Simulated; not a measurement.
Reactions of C₃H₅ClO, SMILES `CC1(Cl)CO1`.

Program: an electronic-structure code. Geometries: PBE0-D4/def2-TZVP. ΔE: electronic, gas phase. CCSD(T)/CBS adds triple-zeta CCSD(T) − MP2 to the extrapolated MP2 energy (def2 sets, frozen cores). This one scheme is used for every species. Functionals use def2-TZVPP. Triplets are unrestricted, without spin–orbit coupling. def2 core potentials past Kr. For Se, Te outer-core shells are correlated without core-valence functions, which leaves a few kJ/mol of doubt a bond. Scalar relativity is left out up to krypton. One conformer a species, not always the lowest.

| reaction | PBE0-D4 (kJ/mol) | HF/CBS(def2) (kJ/mol) | r2SCAN-D4 (kJ/mol) | B2PLYP (kJ/mol) |
| --- | --- | --- | --- | --- |
| `CC1(Cl)CO1` → `ClCC1CO1` | 19 | 9 | 23 | 18 |
| `CC1(Cl)CO1` → `C/C=C(\O)Cl` | -45 | -55 | -47 | -53 |
| `CC1(Cl)CO1` → `C=CC(O)Cl` | -22 | -46 | -24 | -36 |
| `CC1(Cl)CO1` → `C=C(O)CCl` | -40 | -63 | -41 | -52 |
| `CC1(Cl)CO1` + H₂Te → `ClC1([TeH])CO1` + CH₄ | 24 | 43 | 21 | 21 |
| `CC1(Cl)CO1` + `B1CN1` → `CN1BC1` + `ClC1CO1` | 33 | 31 | 36 | 32 |
| `CC1(Cl)CO1` → `ClC1CCO1` | -2 | -9 | 6 | 0 |
| `CC1(Cl)CO1` + `B[SeH]` → `B[Se]C` + `ClC1CO1` | 22 | 26 | 24 | 21 |
| `CC1(Cl)CO1` → `C[C@H]1O[C@@H]1Cl` | 1 | 0 | 2 | 1 |
| `CC1(Cl)CO1` → `ClC1CO1` + `[CH2]` (triplet) | 456 | 310 | 438 | 448 |

**Question.** Give the CCSD(T)/CBS values in the same order. (Estimate.)

**Answer.** The program gave: 17, -51, -38, -50, 17, 38, -2, 24, 3, 460 kJ/mol.

Largest T1 diagnostic: 0.013, for `B1CN1`.

Wall times of runs on species here (3 to 10 atoms): PBE0-D4/def2-TZVPP single point (16 runs), 0.25 to 4 s each; PBE0-D4/def2-TZVP vibrational analysis (15 runs), 1.5 s to 3.3 min each. They ran on 2 to 4 threads of various AMD EPYC, Arm Neoverse and Intel Xeon processors (where recorded). Some hosts were shared with other jobs. The program was a development build.
